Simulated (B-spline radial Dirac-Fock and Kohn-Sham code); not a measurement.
## Magnetic form factor of the 4f shell of Am⁴¹⁺

System: Am⁴¹⁺ in the configuration [Kr] 4d10 4f8.

Method: Dirac-Fock orbitals of the configuration average with a finite nucleus. Computed with a B-spline atomic structure program. ⟨j_K⟩ is the integral of the 4f radial density with the spherical Bessel function j_K(4πsr), s = sin θ/λ.

Hund's rules give S = 3, L = 3, J = 6 for 4f8, so g = 1.500, and the dipole approximation is F = ⟨j0⟩ + C₂⟨j2⟩ with C₂ = (2 − g)/g = 0.333.

```
s (Å⁻¹)    ⟨j0⟩    ⟨j2⟩    ⟨j4⟩    ⟨j6⟩  F (dipole)
      0  1.0000  0.0000  0.0000  0.0000      1.0000
   0.09  0.9939  0.0025  0.0000  0.0000      0.9947
   0.11  0.9908  0.0037  0.0000  0.0000      0.9921
   0.13  0.9872  0.0051  0.0000  0.0000      0.9889
   0.16  0.9807  0.0077  0.0000  0.0000      0.9833
   0.19  0.9729  0.0108  0.0000  0.0000      0.9765
   0.23  0.9605  0.0157  0.0001  0.0000      0.9657
   0.29  0.9379  0.0245  0.0002  0.0000      0.9461
   0.35  0.9108  0.0350  0.0005  0.0000      0.9225
   0.42  0.8740  0.0490  0.0010  0.0000      0.8904
   0.52  0.8133  0.0715  0.0023  0.0000      0.8371
   0.63  0.7378  0.0984  0.0046  0.0001      0.7706
   0.77  0.6337  0.1331  0.0094  0.0004      0.6780
   0.93  0.5115  0.1697  0.0176  0.0011      0.5680
   1.14  0.3594  0.2065  0.0327  0.0032      0.4282
   1.38  0.2126  0.2279  0.0540  0.0077      0.2885
```

Radial moments of the shell: ⟨r²⟩ = 0.1033, ⟨r⁴⟩ = 0.01718, ⟨r⁶⟩ = 0.004215 in powers of bohr.
